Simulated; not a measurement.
Ac2+, 87 electrons, occupied as [Hg] 6p5 7s1 6d1 (not the ground configuration).

Method: Dirac Kohn-Sham, PBE, spin-unpolarised, spherical densities, point nucleus; open shells are shared between the two j in proportion to 2j + 1; computed with a radial shooting solver on a logarithmic mesh with Libxc functionals.

Energy parts (hartree):
part                       energy
total                 -25784.7081
kinetic                31101.9390
electron-nucleus      -66069.3992
Hartree                 9632.7540
exchange-correlation    -450.0019

Orbitals (lengths in bohr, moments of r in powers of bohr; <r^-3> diverges for s and p1/2; r(90%) holds 90 % of the orbital's charge):
| orbital | occ. | eigenvalue (hartree) | <r^4> | <r^-3> | <1/r> | r(90%) | small-component weight |
|---|---|---|---|---|---|---|---|
| 1s1/2 | 2 | -3928.817 | 2.327e-07 | - | 116.1 | 0.0264 | 1.18e-01 |
| 2s1/2 | 2 | -724.9988 | 0.00003214 | - | 29.12 | 0.0938 | 2.77e-02 |
| 2p1/2 | 2 | -698.1875 | 0.00001858 | - | 29.01 | 0.0815 | 2.78e-02 |
| 2p3/2 | 4 | -578.6988 | 0.00003335 | 31330 | 21.93 | 0.0945 | 2.38e-02 |
| 3s1/2 | 2 | -181.2193 | 0.001147 | - | 10.62 | 0.228 | 9.44e-03 |
| 3p1/2 | 2 | -169.0844 | 0.0009798 | - | 10.52 | 0.220 | 9.39e-03 |
| 3p3/2 | 4 | -141.7987 | 0.001502 | 7660 | 8.649 | 0.244 | 8.21e-03 |
| 3d3/2 | 4 | -122.4196 | 0.0009603 | 1358 | 8.552 | 0.219 | 8.11e-03 |
| 3d5/2 | 6 | -116.7939 | 0.001087 | 1065 | 8.163 | 0.226 | 7.81e-03 |
| 4s1/2 | 2 | -45.49239 | 0.02377 | - | 4.541 | 0.484 | 3.37e-03 |
| 4p1/2 | 2 | -40.08969 | 0.02447 | - | 4.427 | 0.488 | 3.27e-03 |
| 4p3/2 | 4 | -33.10020 | 0.03630 | 1980 | 3.785 | 0.538 | 2.82e-03 |
| 4d3/2 | 4 | -24.44730 | 0.03908 | 326.2 | 3.600 | 0.550 | 2.61e-03 |
| 4d5/2 | 6 | -23.15230 | 0.04368 | 249.2 | 3.464 | 0.566 | 2.50e-03 |
| 4f5/2 | 6 | -11.81477 | 0.05056 | 59.82 | 3.180 | 0.587 | 2.16e-03 |
| 4f7/2 | 8 | -11.48860 | 0.05344 | 56.21 | 3.129 | 0.595 | 2.11e-03 |
| 5s1/2 | 2 | -10.24094 | 0.4591 | - | 1.982 | 1.01 | 1.04e-03 |
| 5p1/2 | 2 | -8.21037 | 0.5661 | - | 1.868 | 1.07 | 9.45e-04 |
| 5p3/2 | 4 | -6.64218 | 0.8495 | 442.1 | 1.634 | 1.18 | 7.97e-04 |
| 5d3/2 | 4 | -3.68770 | 1.560 | 58.35 | 1.405 | 1.38 | 6.12e-04 |
| 5d5/2 | 6 | -3.46015 | 1.765 | 43.99 | 1.355 | 1.42 | 5.80e-04 |
| 6s1/2 | 2 | -2.07637 | 11.17 | - | 0.8353 | 2.25 | 2.49e-04 |
| 6p1/2 | 1.66667 | -1.50149 | 18.02 | - | 0.7394 | 2.54 | 1.99e-04 |
| 6p3/2 | 3.33333 | -1.23882 | 28.29 | 72.56 | 0.6492 | 2.84 | 1.60e-04 |
| 6d3/2 | 0.4 | -0.57858 | 116.7 | 6.018 | 0.4597 | 4.07 | 8.23e-05 |
| 6d5/2 | 0.6 | -0.55532 | 132.4 | 4.505 | 0.4440 | 4.20 | 7.73e-05 |
| 7s1/2 | 1 | -0.56434 | 296.4 | - | 0.3522 | 5.11 | 5.35e-05 |
| 7p1/2 | 0 | -0.42587 | 550.0 | - | 0.3007 | 5.97 | 4.01e-05 |
| 7p3/2 | 0 | -0.37999 | 784.3 | 13.14 | 0.2732 | 6.52 | 3.44e-05 |

The highest occupied level is 6d5/2 at -15.111 eV. The density falls to 0.001 e/bohr^3 at r = 4.67 bohr.

Cost: the calculation behind this needed 0.25 s on one thread (processor not recorded).
